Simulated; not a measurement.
Consider the isomerisation: `O=CS[SiH2]O` → `O=C(S)O[SiH3]`.

Computed with an electronic-structure code on PBE0-D4/def2-TZVP structures; ΔE is electronic, products minus reactants. CBS: MP2 limit from def2 TZ/QZ plus the TZ coupled-cluster correction, frozen cores. Functionals use def2-TZVPP. B3LYP here is the variant with VWN-RPA as its local correlation; programs differ in this. Each species was taken in one conformer, which may not be the lowest.

Q: Is it downhill or uphill in electronic energy at CCSD(T)/CBS, and by how much? (Best estimate.)

A: The calculation gave: Uphill: ΔE = +76.9 kJ/mol.

Q: What do these levels give: r2SCAN-D4, PBE0-D4, B3LYP-D4, r2SCAN, B3LYP, MP2/CBS(def2)? (Best estimate.)

A: Computed: r2SCAN-D4 71.7, PBE0-D4 71.8, B3LYP-D4 69.2, r2SCAN 71.5, B3LYP 66.2, MP2/CBS(def2) 82.9 kJ/mol.

Largest T1 diagnostic among the species: 0.016.

In def2-TZVPP, CCSD(T) changes the Hartree–Fock value by +16.3 kJ/mol (the triples alone add +2.2 kJ/mol) and MP2 changes it by +22.3 kJ/mol. The D4 term adds +3.1 kJ/mol with B3LYP and +1.5 kJ/mol with PBE0; it sums over pairs of atoms, weighted by their polarisabilities, and B3LYP, whose exchange is more repulsive, gets the larger term.

Wall-clock times of runs on species here (9 atoms): PBE0-D4/def2-TZVPP single point (2 runs), 2.4 to 4.6 s each; CCSD(T)/def2-TZVPP single point (2 runs), 89 s to 2.8 min each. They ran on 4 threads of Arm Neoverse N1 or Arm Neoverse V2. The hosts were shared, so the times are rough. The program was a development build.
